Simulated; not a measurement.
Xe XVIII, 37 electrons, occupied as [Kr] 4d1. Calculated with a radial shooting solver on a logarithmic mesh with Libxc functionals: non-relativistic Kohn-Sham, LB94 model potential, spin-polarised, spherical densities, point nucleus; open shells are filled with parallel spins first (spin-orbit coupling, left out, can overturn this in heavy ions); relativity is left out, which matters for an element this heavy.

Normalised radial functions P(r) = r R(r), r in bohr:

```
   r/bohr * 4p down (the largest magnitude, 1.4, reaches the edge; | marks zero)
0.0009274                             *
 0.001054                             *
 0.001188                             *
 0.001351                             *
 0.001523                             *
 0.001731                             *
 0.001952                             *
 0.002218                             *
 0.002501                             *
 0.002842                             *
  0.00323                             *
 0.003642                             *
  0.00414                             *
 0.004668                             *
 0.005305                             *
 0.005981                             |*
 0.006798                             |*
 0.007665                             |*
 0.008711                             |*
 0.009901                             |*
  0.01116                             | *
  0.01269                             | *
  0.01431                             | *
  0.01626                             |  *
  0.01833                             |   *
  0.02083                             |   *
  0.02349                             |    *
   0.0267                             |     *
  0.03035                             |      *
  0.03421                             |       *
  0.03889                             |        *
  0.04384                             |         *
  0.04983                             |         *
  0.05618                             |          *
  0.06386                             |          *
    0.072                             |         *
  0.08183                             |        *
    0.093                             |      *
   0.1049                             |   *
   0.1192                             *
   0.1344                         *   |
   0.1527                     *       |
   0.1722                 *           |
   0.1957              *              |
   0.2207             *               |
   0.2508              *              |
    0.285                 *           |
   0.3214                      *      |
   0.3653                             *
   0.4118                             |       *
   0.4681                             |               *
   0.5278                             |                     *
   0.5998                             |                         *
   0.6763                             |                          *
   0.7686                             |                        *
   0.8736                             |                    *
    0.985                             |               *
    1.119                             |          *
    1.262                             |      *
    1.435                             |   *
    1.617                             | *
    1.838                             |*
    2.073                             *
    2.356                             *
```

4p down: eigenvalue -516.57 eV, 2 radial nodes at r = 0.120, 0.365 bohr, <r> = 0.705 bohr, 90 % of the charge inside 1.01 bohr.

Timing: the calculation behind this took 0.17 s on one thread (processor not recorded).
